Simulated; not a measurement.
C2H5FSeSi can be A, `FC1([SeH])C[SiH2]1`, or B, `F[SiH]1CC[Se]1`.

Gas-phase electronic energies from the program, PBE0-D4/def2-TZVP geometries. CCSD(T)/CBS adds triple-zeta CCSD(T) − MP2 to the extrapolated MP2 energy (def2 sets, frozen cores). DFT in def2-TZVPP. B3LYP here is the variant with VWN-RPA as its local correlation; programs differ in this. For Se outer-core shells are correlated without core-valence functions, which leaves a few kJ/mol of doubt a bond. Scalar relativity is left out up to krypton. One conformer a species, not always the lowest.

A:

```xyz
10

F     1.219    1.492   -0.332
C     0.317    0.591    0.174
Se   -0.181    0.942    1.998
C    -0.880    0.328   -0.740
Si    0.220   -1.150   -0.481
H     1.017    0.339    2.600
H    -1.878    0.420   -0.326
H    -0.772    0.804   -1.712
H     1.091   -1.520   -1.615
H    -0.153   -2.246    0.433
```

B:

```xyz
10

F     1.606    1.419    1.439
Si    0.170    1.055    0.838
C     0.234    0.120   -0.777
C    -0.416   -1.183   -0.269
Se   -0.796   -0.807    1.659
H    -0.602    2.318    0.922
H     1.254   -0.041   -1.135
H    -0.333    0.579   -1.589
H     0.242   -2.048   -0.328
H    -1.358   -1.412   -0.760
```

**Question.** Which is lower in electronic energy at CCSD(T)/CBS, and by how much? (Estimate.)

**Answer.** Computed: B, by 96.4 kcal/mol.

**Question.** Give E(B) − E(A) in kcal/mol with B3LYP-D4, HF/def2-TZVPP, MP2/def2-TZVPP, CCSD/def2-TZVPP, r2SCAN-D4, B2PLYP, B3LYP. (Estimate.)

**Answer.** The program gave: B3LYP-D4 -92.5, HF/def2-TZVPP -99.6, MP2/def2-TZVPP -98.3, CCSD/def2-TZVPP -95.9, r2SCAN-D4 -92.3, B2PLYP -94.9, B3LYP -92.4. None reverses the order clearly.

Largest T1 diagnostic: 0.012.

In def2-TZVPP, CCSD(T) changes the Hartree–Fock value by +4.7 kcal/mol (the triples alone add +1.0 kcal/mol) and MP2 changes it by +1.3 kcal/mol. From PBE to PBE0 (25 % exact exchange), in def2-TZVPP and without D4, E(B) − E(A) moves by −4.2 kcal/mol.

Wall times of runs on species here (10 atoms): PBE0-D4/def2-TZVPP single point (2 runs), 4.2 to 4.8 s each; B3LYP-D4/def2-TZVPP single point (2 runs), 6.5 to 7.5 s each; r2SCAN-D4/def2-TZVPP single point (2 runs), 7 to 7.5 s each; PBE0-D4/def2-TZVP relaxation (2 runs), 31 to 37 s each; PBE0-D4/def2-TZVP vibrational analysis, 3.4 min; CCSD(T)/def2-TZVPP single point (2 runs), 4.7 to 4.8 min each. They ran on 4 threads of Arm Neoverse V1 (where recorded). Some hosts were shared, and the program was a development build.
